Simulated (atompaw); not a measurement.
**LDA (PW92) PAW (atompaw) dataset for S, scalar-relativistic all-electron reference.**

```
Element                 : sulfur
Generator               : atompaw 4.2.0.5
Type                    : PAW
Functional              : LDA (PW92)
Relativity              : scalar-relativistic
Frozen core             : [Ne]
Valence charge          : 6
Reference configuration : 3s2 3p4
Partial waves           : 3s (bound): rc 1.70 bohr; 3s channel at -0.2 Ry: rc 1.75 bohr; 3p (bound): rc 1.75 bohr; 3p channel at 1.05 Ry: rc 1.75 bohr; 3d channel at 0.4 Ry: rc 1.40 bohr
Local potential         : troulliermartins scheme with l = 3 at -0.5 Ry, radius 1.20 bohr
Core correction         : smooth core density matched at 1.10 bohr
Augmentation charge     : gaussian compensation charge, radius 1.35 bohr; PAW radius 1.75 bohr; waves and projectors: modrrkj vanderbiltortho
```

(1) Does the generator finish with these settings?

Results:

(1) No. atompaw 4.2.0.5 stopped with "atompaw: The overlap operator has at least one negative eigenvalue!": the overlap operator built from these waves and projectors is not positive definite.

Cost: the atompaw run behind this lasted 1.4 s of wall time on one thread (processor not recorded).
